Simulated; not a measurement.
The mendelevium ion Md2+, configuration [Rn] 5f13. Calculated with a radial shooting solver on a logarithmic mesh with Libxc functionals: non-relativistic Kohn-Sham, Tao-Mo meta-GGA, spin-unpolarised, spherical densities, point nucleus; meta-GGA in the generalised Kohn-Sham scheme; relativity is left out, which matters for an element this heavy.

Normalised radial functions P(r) = r R(r), r in bohr:

| r | 4f | 5p | 6s |
|---|---|---|---|
| 0.0006661 | 0.0000 | 0.0011 | 0.0231 |
| 0.001034 | 0.0000 | 0.0027 | 0.0345 |
| 0.001619 | 0.0000 | 0.0065 | 0.0508 |
| 0.002513 | 0.0000 | 0.0149 | 0.0716 |
| 0.003903 | 0.0000 | 0.0334 | 0.0952 |
| 0.006108 | 0.0001 | 0.0729 | 0.1140 |
| 0.009485 | 0.0004 | 0.1471 | 0.1103 |
| 0.01473 | 0.0022 | 0.2668 | 0.0584 |
| 0.02305 | 0.0110 | 0.4043 | -0.0578 |
| 0.03579 | 0.0474 | 0.4171 | -0.1752 |
| 0.05557 | 0.1775 | 0.0864 | -0.1278 |
| 0.08698 | 0.5493 | -0.5019 | 0.1557 |
| 0.1351 | 1.2413 | -0.4195 | 0.2149 |
| 0.2097 | 1.8899 | 0.6345 | -0.2517 |
| 0.3282 | 1.7007 | 0.4913 | -0.1622 |
| 0.5096 | 0.7718 | -1.1651 | 0.5109 |
| 0.7913 | 0.1411 | -1.2424 | -0.0848 |
| 1.239 | 0.0070 | -0.3159 | -0.9576 |
| 1.923 | 0.0001 | -0.0215 | -0.6766 |
| 2.986 | 0.0000 | -0.0003 | -0.1606 |
| 4.674 | 0.0000 | 0.0000 | -0.0099 |

4f: eigenvalue -653.85 eV, 0 radial nodes, <r> = 0.295 bohr, 90 % of the charge inside 0.451 bohr. 5p: eigenvalue -269.23 eV, 3 radial nodes at r = 0.0595, 0.164, 0.376 bohr, <r> = 0.675 bohr, 90 % of the charge inside 0.956 bohr. 6s: eigenvalue -52.895 eV, 5 radial nodes at r = 0.0189, 0.0697, 0.170, 0.361, 0.766 bohr, <r> = 1.50 bohr, 90 % of the charge inside 2.15 bohr.

Timing: the calculation behind this needed 0.17 s of wall time on one thread (processor not recorded).
